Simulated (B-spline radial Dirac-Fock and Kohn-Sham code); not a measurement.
# Subshell cross sections of Cf⁷⁺, photon energy 8410 eV

System: californium as Cf⁷⁺ in the configuration 1s2 2s2 2p6 3s2 3p6 3d10 4s2 4p6 4d10 4f14 5s2 5p6 5d10 5f5 6s2 6p6.

The run's input, task.json:

```json
{"items": [{
  "Z": 98,
  "q": 7,
  "cfg": [[1, 0, 2], [2, 0, 2], [2, 1, 6], [3, 0, 2], [3, 1, 6], [3, 2, 10], [4, 0, 2], [4, 1, 6], [4, 2, 10], [4, 3, 14], [5, 0, 2], [5, 1, 6], [5, 2, 10], [5, 3, 5], [6, 0, 2], [6, 1, 6]],
  "A": 251,
  "rrms": 5.8435,
  "do": ["binding", "quiet", "photo", "scan"],
  "hv": [41.2, 42.1, 54.8, 77.6, 120.0, 204.0, 249.0, 331.0, 468.0, 2360.0, 2700.0, 4440.0, 6440.0, 8410.0, 9790.0, 12100.0, 19300.0, 25800.0, 26400.0, 47200.0, 50200.0, 73000.0, 93600.0, 118000.0]
}]}
```

Command: `python xray_run.py task.json out`

Calculated with a radial B-spline solver, using independent-particle photoionisation in a Dirac-Hartree-Slater potential with a Latter tail, all multipoles, thresholds from Dirac-Fock ΔSCF. The asymmetry parameter β is from the dipole term alone. Kinetic energies are from the vacuum level. Open shells are spread statistically over j, without multiplet splitting.

The last column is dσ/dΩ = σ/(4π) · [1 − (β/2) P₂(cos θ)] at θ = 90° from the beam of unpolarised light.

| subshell | electrons | binding (eV) | kinetic (eV) | σ (kb) | β | dσ/dΩ (kb/sr) |
| --- | --- | --- | --- | --- | --- | --- |
| M1 (3s) | 2 | 6891.6 | 1518.4 | 7.02 | 1.66 | 0.791 |
| M2 (3p1/2) | 2 | 6477.4 | 1932.6 | 10.7 | 1.39 | 1.14 |
| M3 (3p3/2) | 4 | 5249.2 | 3160.8 | 24.6 | 1.49 | 2.69 |
| M4 (3d3/2) | 4 | 4608.9 | 3801.1 | 25.5 | 1.24 | 2.66 |
| M5 (3d5/2) | 6 | 4372.2 | 4037.8 | ? | ? | ? |
| N1 (4s) | 2 | 1943.3 | 6466.7 | 2.47 | 1.74 | 0.281 |
| N2 (4p1/2) | 2 | 1752.3 | 6657.7 | 3.29 | 1.68 | 0.372 |
| N3 (4p3/2) | 4 | 1419.0 | 6991.0 | 6.62 | 1.72 | 0.753 |
| N4 (4d3/2) | 4 | 1118.0 | 7292.0 | 5.32 | 1.43 | 0.575 |
| N5 (4d5/2) | 6 | 1058.1 | 7351.9 | 6.82 | 1.31 | 0.721 |
| N6 (4f5/2) | 6 | 660.0 | 7750.0 | 1.44 | 0.94 | 0.142 |
| N7 (4f7/2) | 8 | 644.1 | 7765.9 | 1.73 | 0.90 | 0.168 |
| O1 (5s) | 2 | 541.4 | 7868.6 | 0.708 | 1.75 | 0.0810 |
| O2 (5p1/2) | 2 | 461.3 | 7948.7 | 0.878 | 1.71 | 0.0998 |
| O3 (5p3/2) | 4 | 376.6 | 8033.4 | 1.70 | 1.75 | 0.194 |
| O4 (5d3/2) | 4 | 255.4 | 8154.6 | 1.15 | 1.45 | 0.125 |
| O5 (5d5/2) | 6 | 242.4 | 8167.6 | 1.46 | 1.31 | 0.155 |
| O6 (5f5/2) | 2.14 | 112.6 | 8297.4 | 0.0808 | 0.93 | 0.00793 |
| O7 (5f7/2) | 2.86 | 110.6 | 8299.4 | 0.0963 | 0.89 | 0.00936 |
| P1 (6s) | 2 | 162.4 | 8247.6 | 0.174 | 1.75 | 0.0199 |
| P2 (6p1/2) | 2 | 133.0 | 8277.0 | 0.197 | 1.72 | 0.0224 |
| P3 (6p3/2) | 4 | 114.2 | 8295.8 | 0.371 | 1.76 | 0.0425 |

Task: What are σ and β for M5 (3d5/2)?

Result: σ = 32.8 kb, the largest of all subshells and 24 % of the total, and β = 1.25, which gives dσ/dΩ = 3.42 kb/sr.

Run: 6.1 s of CPU time on 1 thread of Neoverse-V2 (shared host), peak memory 0.41 GiB.
